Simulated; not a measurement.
Ionisation ladder of berkelium, from Bk73+ to Bk77+. Each ion is in the ground configuration listed by NIST, and IE = E(next ion) - E(this ion). Calculated with a radial shooting solver on a logarithmic mesh with Libxc functionals: scalar-relativistic Kohn-Sham, PBE, spin-polarised, spherical densities, finite nucleus; open shells are filled with parallel spins first (spin-orbit coupling, left out, can overturn this in heavy ions); Fermi nuclear charge, rms radius 5.82 fm (estimated from 0.836 A^(1/3) + 0.57 fm).

species  configuration  E (hartree)  IE, Delta-SCF (eV)  IE, NIST (eV)    kind  error (eV)
Bk73+         [Ar] 3d6  -26280.5393              9330.4           9240  theory       +90.4
Bk74+         [Ar] 3d5  -25937.6523              9566.5           9420  theory      +146.5
Bk75+         [Ar] 3d4  -25586.0893              9756.0           9880  theory      -124.0
Bk76+         [Ar] 3d3  -25227.5632              9946.2          10070  theory      -123.8
Bk77+         [Ar] 3d2  -24862.0453             10137.1          10280  theory      -142.9

Reference values: NIST Atomic Spectra Database (exp. = measured, semi-emp. = semi-empirical, theory = theoretical value adopted there). The ionisation energy per charge of the ion left behind rises most, in proportion, at Bk74+ ([Ar] 3d5), from 126.09 to 127.55 eV. Open shells are spherical and high-spin; term and fine-structure splittings are not resolved. Spin-orbit splitting is averaged out at the scalar-relativistic level.

Cost: 6 timed runs behind this needed 0.1 to 2.9 s of wall time each (median 0.11 s), on one thread (processor not recorded).
